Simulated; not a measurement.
Consider the isomerisation: `NCS[SiH2]O` → `CO[SiH](N)S`.

Gas-phase electronic energies from the program, PBE0-D4/def2-TZVP geometries. CCSD(T)/CBS is the MP2 limit (def2-TZVPP, def2-QZVPP) plus CCSD(T) − MP2 in def2-TZVPP, frozen cores. Functionals use def2-TZVPP. B3LYP here is the variant with VWN-RPA as its local correlation; programs differ in this. HSE06 is defined as in plane-wave codes. One conformer a species, not always the lowest.

```json
{"level": "LDA (SPW92)", "ΔE (kJ/mol)": "-81.1", "difference from CCSD(T)/CBS": "10.6"}
{"level": "revPBE-D4", "ΔE (kJ/mol)": "-75.3", "difference from CCSD(T)/CBS": "16.4"}
{"level": "BLYP-D4", "ΔE (kJ/mol)": "-86.1", "difference from CCSD(T)/CBS": "5.6"}
{"level": "B97M-V", "ΔE (kJ/mol)": "-95.6", "difference from CCSD(T)/CBS": "-3.9"}
{"level": "B3LYP-D4", "ΔE (kJ/mol)": "-92.3", "difference from CCSD(T)/CBS": "-0.6"}
{"level": "r2SCANh-D4", "ΔE (kJ/mol)": "-90.6", "difference from CCSD(T)/CBS": "1.1"}
{"level": "r2SCAN0-D4", "ΔE (kJ/mol)": "-92.7", "difference from CCSD(T)/CBS": "-1.0"}
{"level": "HSE06-D4", "ΔE (kJ/mol)": "-84.1", "difference from CCSD(T)/CBS": "7.6"}
{"level": "BHLYP-D4", "ΔE (kJ/mol)": "-101.0", "difference from CCSD(T)/CBS": "-9.3"}
{"level": "CAM-B3LYP-D4", "ΔE (kJ/mol)": "-98.9", "difference from CCSD(T)/CBS": "-7.2"}
{"level": "ωB97M-V", "ΔE (kJ/mol)": "-94.7", "difference from CCSD(T)/CBS": "-3.0"}
{"level": "B2PLYP", "ΔE (kJ/mol)": "-92.5", "difference from CCSD(T)/CBS": "-0.8"}
{"level": "PBE-QIDH", "ΔE (kJ/mol)": "-90.3", "difference from CCSD(T)/CBS": "1.4"}
{"level": "PBE", "ΔE (kJ/mol)": "-75.8", "difference from CCSD(T)/CBS": "15.9"}
{"level": "revPBE", "ΔE (kJ/mol)": "-73.7", "difference from CCSD(T)/CBS": "18.0"}
{"level": "BLYP", "ΔE (kJ/mol)": "-84.0", "difference from CCSD(T)/CBS": "7.7"}
{"level": "r2SCAN", "ΔE (kJ/mol)": "-88.6", "difference from CCSD(T)/CBS": "3.1"}
{"level": "B3LYP", "ΔE (kJ/mol)": "-90.5", "difference from CCSD(T)/CBS": "1.2"}
{"level": "r2SCANh", "ΔE (kJ/mol)": "-90.2", "difference from CCSD(T)/CBS": "1.5"}
{"level": "r2SCAN0", "ΔE (kJ/mol)": "-92.3", "difference from CCSD(T)/CBS": "-0.6"}
{"level": "HSE06", "ΔE (kJ/mol)": "-83.1", "difference from CCSD(T)/CBS": "8.6"}
{"level": "BHLYP", "ΔE (kJ/mol)": "-99.4", "difference from CCSD(T)/CBS": "-7.7"}
{"level": "CAM-B3LYP", "ΔE (kJ/mol)": "-97.8", "difference from CCSD(T)/CBS": "-6.1"}
{"level": "LC-ωPBE", "ΔE (kJ/mol)": "-93.7", "difference from CCSD(T)/CBS": "-2.0"}
{"level": "RPA@PBE/def2-TZVPP", "ΔE (kJ/mol)": "-91.9", "difference from CCSD(T)/CBS": "-0.2"}
{"level": "HF/def2-SVP", "ΔE (kJ/mol)": "-105.3", "difference from CCSD(T)/CBS": "-13.6"}
{"level": "MP2/def2-SVP", "ΔE (kJ/mol)": "-88.9", "difference from CCSD(T)/CBS": "2.8"}
{"level": "CCSD/def2-SVP", "ΔE (kJ/mol)": "-92.5", "difference from CCSD(T)/CBS": "-0.8"}
{"level": "CCSD(T)/def2-SVP", "ΔE (kJ/mol)": "-89.2", "difference from CCSD(T)/CBS": "2.5"}
{"level": "HF/def2-TZVPP", "ΔE (kJ/mol)": "-106.6", "difference from CCSD(T)/CBS": "-14.9"}
{"level": "MP2/def2-TZVPP", "ΔE (kJ/mol)": "-92.0", "difference from CCSD(T)/CBS": "-0.3"}
{"level": "SCS-MP2/def2-TZVPP", "ΔE (kJ/mol)": "-93.7", "difference from CCSD(T)/CBS": "-2.0"}
{"level": "CCSD/def2-TZVPP", "ΔE (kJ/mol)": "-97.0", "difference from CCSD(T)/CBS": "-5.3"}
{"level": "CCSD(T)/def2-TZVPP", "ΔE (kJ/mol)": "-93.4", "difference from CCSD(T)/CBS": "-1.7"}
{"level": "HF/def2-QZVPP", "ΔE (kJ/mol)": "-107.6", "difference from CCSD(T)/CBS": "-15.9"}
{"level": "MP2/def2-QZVPP", "ΔE (kJ/mol)": "-91.4", "difference from CCSD(T)/CBS": "0.3"}
{"level": "SCS-MP2/def2-QZVPP", "ΔE (kJ/mol)": "-93.1", "difference from CCSD(T)/CBS": "-1.4"}
{"level": "HF/CBS(def2)", "ΔE (kJ/mol)": "-107.7", "difference from CCSD(T)/CBS": "-16.0"}
{"level": "MP2/CBS(def2)", "ΔE (kJ/mol)": "-90.3", "difference from CCSD(T)/CBS": "1.4"}
{"level": "CCSD/CBS(def2)", "ΔE (kJ/mol)": "-95.3", "difference from CCSD(T)/CBS": "-3.6"}
{"level": "CCSD(T)/CBS", "ΔE (kJ/mol)": "-91.7", "difference from CCSD(T)/CBS": "0"}
```

Largest T1 diagnostic among the species: 0.011.

From PBE to PBE0 (25 % exact exchange), in def2-TZVPP and without D4, ΔE moves by −7.7 kJ/mol. In def2-TZVPP, CCSD(T) changes the Hartree–Fock value by +13.2 kJ/mol (the triples alone add +3.6 kJ/mol) and MP2 changes it by +14.6 kJ/mol.

CCSD(T)/CBS has its own doubt, a few kJ/mol and more with outer-core shells, so smaller differences from it don't rank the levels.

Wall-clock times of runs on species here (12 atoms): BLYP-D4/def2-TZVPP single point (2 runs), 0.9 to 1.2 s each; LC-wPBE/def2-TZVPP single point (2 runs), 1.2 to 1.6 s each; CAM-B3LYP-D4/def2-TZVPP single point (2 runs), 1.6 to 2.2 s each; B3LYP-D4/def2-TZVPP single point (2 runs), 2 to 2.8 s each; MP2/def2-QZVPP single point (2 runs), 8.5 to 14 s each; PBE0-D4/def2-TZVP vibrational analysis (2 runs), 72 to 96 s each. They ran on 4 threads of AMD EPYC 9R45 or Intel Xeon 6975P-C. The hosts were shared with other jobs. The program was a development build.
